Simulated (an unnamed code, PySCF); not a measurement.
System: C2H2Cl2, net charge 0, singlet state. SMILES: Cl/C=C\Cl
Geometry: optimised at B3LYP-D3(BJ)/def2-TZVP (unnamed code).

Property: atomisation energy (electronic, to ground-state atoms), in kJ/mol. Valence correlation only, unless marked. Open shells are spin-unrestricted. No spin-orbit coupling. Non-relativistic. The coupled-cluster limit lacks core correlation, which all-electron functionals hold. CBS(X,Y): correlation extrapolated as X^-3; Hartree-Fock from the larger set.

```csv
level,program,atomisation energy (kJ/mol),minus last row,rough core time
HF/def2-TZVPD,PySCF,1528.5,-648.0,-
PBE-D4/def2-TZVPD,unnamed code + dftd4,2278.0,101.5,under 20 s
PBE0-D3(BJ)/def2-TZVPD,unnamed code + dftd3,2217.9,41.4,under 20 s
TPSSh-D3(BJ)/def2-TZVPD,PySCF + dftd3,2192.4,15.9,-
TPSSh/def2-TZVPD,PySCF,2175.9,-0.6,-
wB97X-V/def2-TZVPD,unnamed code,2179.2,2.7,under 20 s
MP2/aug-cc-pV(D+d)Z,unnamed code,2082.5,-94.0,-
SCS-MP2/cc-pV(D+d)Z,unnamed code,2013.9,-162.6,-
SCS-MP2/cc-pV(T+d)Z,unnamed code,2138.2,-38.3,-
SCS-MP2/cc-pV(Q+d)Z,unnamed code,2183.3,6.8,-
CCSD/6-31G*,unnamed code,1956.6,-219.9,-
CCSD/cc-pV(D+d)Z,unnamed code,1954.1,-222.4,-
CCSD/aug-cc-pV(T+d)Z,unnamed code,2070.0,-106.5,-
CCSD(T)/cc-pV(T+d)Z,unnamed code,2107.3,-69.2,40 s
"CCSD(T)/CBS(cc-pV(T+d)Z,cc-pV(Q+d)Z)",unnamed code,2176.5,0.0,-
```

Core times are rough, on shared machines, summed over the molecules involved; a dash marks a level read off another run, or run on other hardware, by another program or under a memory cap.
